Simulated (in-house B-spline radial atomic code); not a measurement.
Radial electron density of Es⁺, [Rn] 5f11 7s1. Method: Dirac-Hartree-Fock, average of configuration, Fermi nucleus of rms radius 5.85048 fm. Calculated with an all-electron radial atomic-structure program (B-spline basis).

Columns: r (bohr), 4πr²n(r) (electrons per bohr), bar.

```
0.000202    3.913 #
0.000256    5.572 #
0.000324     7.82 ##
 0.00041    10.86 ##
0.000519    14.93 ###
0.000657    20.35 #####
0.000831    27.42 ######
 0.00105    36.49 ########
 0.00133    48.07 ###########
 0.00169    62.53 ##############
 0.00213    79.09 ##################
  0.0027    98.22 ######################
 0.00342    118.3 ###########################
 0.00433    137.2 ###############################
 0.00548    152.1 ##################################
 0.00694      160 ####################################
 0.00878    159.2 ####################################
  0.0111    150.9 ##################################
  0.0141    141.3 ################################
  0.0178    140.2 ################################
  0.0226    154.4 ###################################
  0.0286    178.7 ########################################
  0.0361    194.7 ############################################
  0.0458    186.3 ##########################################
  0.0579    164.2 #####################################
  0.0733    161.7 #####################################
  0.0928    185.4 ##########################################
   0.117    188.7 ###########################################
   0.149    148.1 #################################
   0.188    124.1 ############################
   0.238    140.9 ################################
   0.302    131.5 ##############################
   0.382    81.38 ##################
   0.483    52.25 ############
   0.612    49.26 ###########
   0.775    40.29 #########
   0.981    26.73 ######
    1.24    17.37 ####
    1.57    10.37 ##
    1.99    4.897 #
    2.52    1.857 
    3.19   0.7191 
    4.04   0.3413 
    5.11   0.1437 
    6.47  0.03739 
    8.19  0.00493 
    10.4 0.0002622 
    13.1 5.359e-06
```

On this grid the curve has 4 maxima, near 0.00694, 0.0361, 0.117, 0.238 bohr.

The 5f7/2 radial function P(r) = rR(r), positive near the nucleus, with its small component Q(r) (sign convention: Q ≈ (P' + κP/r)/2c):

```
r (bohr)         P           Q
  0.0178   0.00143  -0.0001221
  0.0286  0.007251  -0.0006013
  0.0458    0.0318   -0.002535
  0.0733     0.114   -0.008652
   0.117    0.3014    -0.02165
   0.188    0.5068    -0.03521
   0.302    0.3246    -0.02865
   0.483   -0.4206  -0.0007595
   0.775   -0.9912     0.01688
    1.24   -0.8185      0.0122
    1.99   -0.3906    0.004317
    3.19   -0.1186   0.0009625
    5.11  -0.01886   0.0001196
```

Cost: a run of the calculation behind this needed 3.4 s (wall time) on one thread (processor not recorded).
